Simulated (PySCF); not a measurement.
A structure optimised at PBE-D3(BJ)/def2-SVP, used in a PySCF frequency run:

```
C
H 1 1.1110
H 1 1.1181 2 107.16
O 1 1.4244 2 107.55 3 -118.98
C 4 1.4244 1 113.53 2 -149.43
H 5 1.1110 4 107.55 1 -149.43
H 5 1.1181 6 107.16 4 118.98
C 1 1.5231 2 110.20 3 118.66
H 8 1.1110 1 110.20 2 -59.86
H 8 1.1181 9 107.16 1 -118.66
O 8 1.4244 9 107.55 10 -118.98
C 11 1.4244 8 113.53 9 -149.43
H 12 1.1110 11 107.55 8 -149.43
H 12 1.1181 13 107.16 11 118.98
```
Charge 0, spin multiplicity 1.

Task: Write its SMILES, formula and point group.

Result: C1COCCO1, C₄H₈O₂, D2. This is 1,4-dioxane in its twist-boat conformer (no centre of inversion), not the lower-energy chair (C2h) that the real molecule takes.

Task: What are its rotational constants (standard atomic weights)?

Result: 5.0923, 4.5187, 2.7725 GHz (for this twist-boat conformer)
